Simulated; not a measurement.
Results of a calculation; reference values are marked as such.
Dynamic dipole polarisability and lines of the caesium ion Cs+, [Xe]. Code: a radial shooting solver on a logarithmic mesh with Libxc functionals. Model: scalar-relativistic Kohn-Sham, exchange-only LDA, spin-unpolarised, spherical densities, finite nucleus; Fermi nuclear charge, rms radius of each element as measured or else 0.836 A^(1/3) + 0.57 fm. Time-dependent linear response with the Hartree and adiabatic exchange-only LDA kernel, continuum included through the Sternheimer equations, no spin-orbit coupling, so fine structure and intercombination lines are absent. Lines are the poles of the dipole polarisability below minus the highest occupied eigenvalue, found on a grid refined at the orbital gaps; the lowest seven at most are given, and weak or close lines can be missed. The first line takes the name of the lowest orbital gap if no other gap lies below it; otherwise a line is named after a gap within 0.6 % of it, if that gap stands alone.

photon energy (eV)  alpha (bohr^3)
0                            16.80
0.861                        16.84
2.583                        17.19
4.305                        17.95
6.026                        19.25
7.748                        21.43
9.470                        25.34
11.192                       34.87
12.914                       4.599
14.635                       78.83
16.357                       125.5

Lines (eV, oscillator strength): 12.524 (99.00 nm, 5p-6s), f = 0.408; 15.286 (81.11 nm, unassigned), f = 1.49; 15.731 (78.81 nm, 5p-7s), f = 0.137; 16.417 (75.52 nm, unassigned), f = 0.325; 16.544 (74.94 nm, unassigned), f = 0.0520. Higher lines, where found, are left out when the end of the mesh affects them. Those listed give 48 % of the static polarisability (sum of f/w^2). Orbital energy gaps for comparison: 5p-6s 12.446 eV; 5p-5d 13.891 eV; 5p-7s 15.709 eV; 5p-6d 16.202 eV; 5p-8s 16.535 eV. At laser wavelengths: 1550 nm 16.83, 1064 nm 16.87, 780 nm 16.94, 532 nm 17.11, 355 nm 17.53, 266 nm 18.16, 193 nm 19.66 bohr^3.

Time and hardware: the run behind this took 9.7 s on one thread (processor not recorded).
